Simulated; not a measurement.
The numbers below are computed, except where a source is named.
Species: Ho. Configuration: [Kr] 4d10 4f13 5p6 6s2 (not the ground configuration).

Level of theory: Dirac Kohn-Sham, revPBE, spin-unpolarised, spherical densities, finite nucleus; open shells are shared between the two j in proportion to 2j + 1; Fermi nuclear charge, rms radius 5.2022 fm (a radial shooting solver on a logarithmic mesh with Libxc functionals).

Energy parts (Ry):
total: -25248.0270
kinetic: 27772.0338
electron-nucleus: -62370.5545
Hartree: 9895.0259
exchange-correlation: -544.5322

Orbitals (lengths in bohr, moments of r in powers of bohr; <r^-3> diverges for s and p1/2; r(max) is where P^2 peaks):
| orbital | occ. | eigenvalue (Ry) | r(max) | <r^-3> |
|---|---|---|---|---|
| 1s1/2 | 2 | -4073.626 | 0.01311 | - |
| 2s1/2 | 2 | -680.8498 | 0.07479 | - |
| 2p1/2 | 2 | -648.0558 | 0.05625 | - |
| 2p3/2 | 4 | -585.0654 | 0.06236 | 11590 |
| 3s1/2 | 2 | -151.7699 | 0.2114 | - |
| 3p1/2 | 2 | -137.4123 | 0.1989 | - |
| 3p3/2 | 4 | -124.2498 | 0.2117 | 2511 |
| 3d3/2 | 4 | -99.63414 | 0.1674 | 426.2 |
| 3d5/2 | 6 | -96.75678 | 0.1710 | 374.2 |
| 4s1/2 | 2 | -29.75423 | 0.4846 | - |
| 4p1/2 | 2 | -24.05665 | 0.4874 | - |
| 4p3/2 | 4 | -21.12726 | 0.5148 | 558.9 |
| 4d3/2 | 4 | -11.75440 | 0.5193 | 80.62 |
| 4d5/2 | 6 | -11.22591 | 0.5283 | 69.54 |
| 5p1/2 | 2 | -2.20718 | 1.251 | - |
| 5p3/2 | 4 | -1.84573 | 1.337 | 67.56 |
| 6s1/2 | 2 | -0.28891 | 3.374 | - |
| 4f5/2 | 5.57143 | -0.11931 | 0.5287 | 9.233 |
| 4f7/2 | 7.42857 | -0.05379 | 0.5346 | 8.719 |

The highest occupied level is 4f7/2 at -0.732 eV. The density falls to 0.001 e/bohr^3 at r = 5.14 bohr.

Empty levels of this run are not shown, since the potential may be unsettled where no density lies.

The calculation behind this took 4.1 s of wall time on one thread (processor not recorded).
